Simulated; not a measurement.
Species: Cs V. Configuration: [Kr] 4d10 5s2 5p3.

Calculated with a radial shooting solver on a logarithmic mesh with Libxc functionals: Dirac Kohn-Sham, PBE, spin-unpolarised, spherical densities, finite nucleus; open shells fill j = l - 1/2 first; Fermi nuclear charge, rms radius 4.8041 fm.

Energy parts (eV):
total: -211871.36
kinetic: 225621.18
electron-nucleus: -513014.79
Hartree: 80728.18
exchange-correlation: -5205.93

Orbitals (lengths in bohr, moments of r in powers of bohr; r(max) is where P^2 peaks):
orbital  occ.  eigenvalue (eV)   r(max)  small-component weight
1s1/2       2        -35812.71  0.01678                4.12e-02
2s1/2       2        -5652.496  0.09503                8.86e-03
2p1/2       2        -5320.485  0.07270                8.90e-03
2p3/2       4        -4968.200  0.07767                8.41e-03
3s1/2       2        -1209.620   0.2727                2.66e-03
3p1/2       2        -1070.894   0.2592                2.60e-03
3p3/2       4        -1003.371   0.2702                2.47e-03
3d3/2       4        -759.5887   0.2186                2.35e-03
3d5/2       6        -745.2527   0.2217                2.31e-03
4s1/2       2        -263.0787   0.6427                7.90e-04
4p1/2       2        -213.2506   0.6565                7.26e-04
4p3/2       4        -199.4423   0.6806                6.85e-04
4d3/2       4        -118.3158   0.7153                5.45e-04
4d5/2       6        -116.0099   0.7234                5.35e-04
5s1/2       2         -65.7394    1.504                1.77e-04
5p1/2       2         -52.1988    1.644                1.46e-04
5p3/2       1         -50.0400    1.703                1.38e-04

The highest occupied level is 5p3/2 at -50.040 eV. Summed over all electrons, <r^2> = 32.00 bohr^2, which gives a Langevin (diamagnetic) susceptibility term of -25.3 x 10^-6 cm^3/mol. For comparison, the ionisation energy in NIST's Atomic Spectra Database is 56 eV (theoretical). In exact Kohn-Sham theory the highest level is minus the ionisation energy, but local and semilocal functionals leave it too shallow, through self-interaction and a potential that decays too fast; potentials with the right tail come closer.

Beside tabulated values, note that spin-unpolarised runs miss the spin-polarisation part of the exchange energy of open shells.

Timing: the run behind this took 0.11 s of wall time on one thread of Arm Neoverse V2. The host was shared with other jobs, which can slow a run.
